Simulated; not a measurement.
Reactions of CH$_{8}$AlFSi$_{2}$ (`[CH3][AlH][SiH](F)[SiH3]`).

Calculated with an electronic-structure code (gas phase, PBE0-D4/def2-TZVP geometries, no zero-point term in ΔE). CBS: MP2 limit from def2 TZ/QZ plus the TZ coupled-cluster correction, frozen cores. This one scheme is used for every species, atoms too. For atomizations the MP2-based limit and the directly extrapolated one differ by several kJ/mol either way, and by 10 to 25 for some Ge, Se and Sn compounds, so smaller differences from it don't rank the levels. Functionals use def2-TZVPP. Open shells (•) are unrestricted, without spin–orbit coupling. Spin–orbit coupling would lower the free atoms: a little for Al, C, F, Si. One conformer a species, not always the lowest.

```csv
reaction,CCSD(T)/CBS(def2) (kJ/mol)
`[CH3][AlH][SiH](F)[SiH3]` + `CN[SiH2]N` → `CN[SiH](N)[SiH3]` + `[CH3][AlH][SiH2]F`,10
`[CH3][AlH][SiH](F)[SiH3]` + `BO` → `BO[SiH3]` + `[CH3][AlH][SiH2]F`,?
`[CH3][AlH][SiH](F)[SiH3]` + `C[SiH](O)F` → `C[SiH](F)[SiH3]` + `[CH3][AlH][SiH](O)F`,?
`[CH3][AlH][SiH](F)[SiH3]` + H₂O → `O[SiH](F)[SiH3]` + `[CH3][AlH2]`,-104
`[CH3][AlH][SiH](F)[SiH3]` + NH₃ → `[NH2][AlH][SiH](F)[SiH3]` + CH₄,-106
`[CH3][AlH][SiH](F)[SiH3]` + `[NH2][AlH2]` → `[CH3][AlH][NH][AlH2]` + `F[SiH2][SiH3]`,?
`[CH3][AlH][SiH](F)[SiH3]` + H₂S → `F[SiH]([SiH3])S` + `[CH3][AlH2]`,-67
`[CH3][AlH][SiH](F)[SiH3]` + dimethyl ether → `CO[CH2][AlH][CH3]` + `F[SiH2][SiH3]`,24
`[CH3][AlH][SiH](F)[SiH3]` + H₂ → `[CH3][AlH2]` + `F[SiH2][SiH3]`,-16
`[CH3][AlH][SiH](F)[SiH3]` → Al• + C• + F• + 8 H• + 2 Si•,4176
```

Fill in the missing values. (Estimate.)

The calculation gave: `[CH3][AlH][SiH](F)[SiH3]` + `BO` → `BO[SiH3]` + `[CH3][AlH][SiH2]F`: -78.5 kJ/mol; `[CH3][AlH][SiH](F)[SiH3]` + `C[SiH](O)F` → `C[SiH](F)[SiH3]` + `[CH3][AlH][SiH](O)F`: +22.3 kJ/mol; `[CH3][AlH][SiH](F)[SiH3]` + `[NH2][AlH2]` → `[CH3][AlH][NH][AlH2]` + `F[SiH2][SiH3]`: -100.9 kJ/mol.

Largest T1 diagnostic: 0.018, for Al•.

Wall times of runs on species here (2 to 15 atoms): PBE0-D4/def2-TZVPP single point (23 runs), 0.05 to 7 s each on 2 to 4 threads, plus one NVIDIA H100 GPU for one of the runs; PBE0-D4/def2-TZVP vibrational analysis (21 runs), 0.15 s to 5 min each on 2 to 4 threads. They ran on various AMD EPYC, Arm Neoverse and Intel Xeon processors (where recorded). Some hosts and some GPUs were shared, so the times are rough. The program was a development build.
